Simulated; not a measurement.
Reaction (redistribution): `C[SiH2]N[SiH3]` + `[F][In]([Cl])[GeH3]` → `C[SiH2]N[SiH2]F` + `[Cl][InH][GeH3]`

Program: an electronic-structure code. Geometries: PBE0-D4/def2-TZVP. ΔE: electronic, gas phase. CCSD(T)/CBS is the MP2 limit (def2-TZVPP, def2-QZVPP) plus CCSD(T) − MP2 in def2-TZVPP, frozen cores. Elements past krypton have def2 core potentials. For Ge, In outer-core shells are correlated without core-valence functions, which leaves a few kJ/mol of doubt a bond. Scalar relativity is left out up to krypton. Each species was taken in one conformer, which may not be the lowest.

| species | CCSD(T)/def2-TZVPP energy (Eh) |
| --- | --- |
| `C[SiH2]N[SiH3]` | -676.27854 |
| `[F][In]([Cl])[GeH3]` | -2826.45502 |
| `C[SiH2]N[SiH2]F` | -775.50191 |
| `[Cl][InH][GeH3]` | -2727.26607 |

**Question.** Work out ΔE.

**Answer.** ΔE = (-775.50191) + (-2727.26607) − (-676.27854) − (-2826.45502) = -0.03442 Eh = -90.4 kJ/mol. CCSD(T)/CBS gives -86.3 kJ/mol.

Largest T1 diagnostic among the species: 0.014.

In def2-TZVPP, CCSD(T) changes the Hartree–Fock value by +4.1 kJ/mol (the triples alone add +2.3 kJ/mol) and MP2 changes it by +4.2 kJ/mol. From PBE to PBE0 (25 % exact exchange), in def2-TZVPP and without D4, ΔE moves by −8.8 kJ/mol.

Wall-clock times of runs on species here (7 to 13 atoms): PBE0-D4/def2-TZVPP single point (4 runs), 2 to 4.2 s each; PBE0-D4/def2-TZVP vibrational analysis (3 runs), 1.8 to 2.5 min each. They ran on 2 to 4 threads of various AMD EPYC, Arm Neoverse and Intel Xeon processors. The hosts were shared, so the times are rough. The program was a development build.
